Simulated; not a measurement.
`C=C[SiH2]O` + `[CH3]`• → `C=C[SiH2][O]`• + CH₄ at 700 K and 1 bar (hydrogen abstraction from the O–H bond).

Calculated with an electronic-structure code (gas phase, PBE0-D4/def2-TZVP geometries, no zero-point term in ΔE). CCSD(T)/CBS adds triple-zeta CCSD(T) − MP2 to the extrapolated MP2 energy (def2 sets, frozen cores). This one scheme is used for every species. Open shells (•) are unrestricted, without spin–orbit coupling. Each species was taken in one conformer, which may not be the lowest.

| species | CCSD(T)/CBS energy (Eh) | H − E (kJ/mol) | S (J/(mol·K)) |
| --- | --- | --- | --- |
| `C=C[SiH2]O` | -443.99110 | 263.2 | 422.5 |
| `[CH3]`• | -39.78218 | 106.9 | 232.5 |
| `C=C[SiH2][O]`• | -443.28956 | 225.2 | 412.2 |
| CH₄ | -40.46206 | 145.9 | 224.0 |

H − E and S are ideal-gas, rigid-rotor, harmonic terms from PBE0-D4/def2-TZVP, for one conformer and one mirror image of each species, with the whole ground term of open shells counted as degenerate. 1 Eh = 2625.50 kJ/mol, R = 8.31446 J/(mol·K).

Question: By hand: ΔE, ΔH, ΔS and ΔG.

Answer: ΔE = (-443.28956) + (-40.46206) − (-443.99110) − (-39.78218) = 0.02166 Eh = 56.9 kJ/mol. Δ(H − E) = 225.2 + 145.9 − 263.2 − 106.9 = 1.0, so ΔH = 57.9 kJ/mol. ΔS = 412.2 + 224.0 − 422.5 − 232.5 = -18.8 J/(mol·K). ΔG = 57.9 − 700 × (-18.8)/1000 = 71.1 kJ/mol.

Question: By hand: the equilibrium constant, and the temperature at which ΔG would vanish if ΔH and ΔS stayed fixed.

Answer: log₁₀ K = −ΔG/(RT ln 10) = -5.3. ΔH and −TΔS have one sign here, so there is no such temperature.

ΔH outweighs TΔS. A doubt of 5 kJ/mol in ΔE shifts log₁₀ K by 0.4 here. Other conformers and mirror images would add mixing entropy, several J/(mol·K) or more a flexible species. These are equilibria of isolated gas molecules and say nothing of rates. Largest T1 diagnostic: 0.018 (customary marks: 0.02 for closed shells, 0.045 for open ones).

Wall-clock times of runs on species here (4 to 10 atoms): PBE0-D4/def2-TZVP relaxation (4 runs), 0.85 s to 1.7 min each; PBE0-D4/def2-TZVP vibrational analysis (4 runs), 1.7 s to 4 min each. They ran on 2 to 4 threads of Arm Neoverse V1 (where recorded). Some hosts were shared, and the program was a development build.
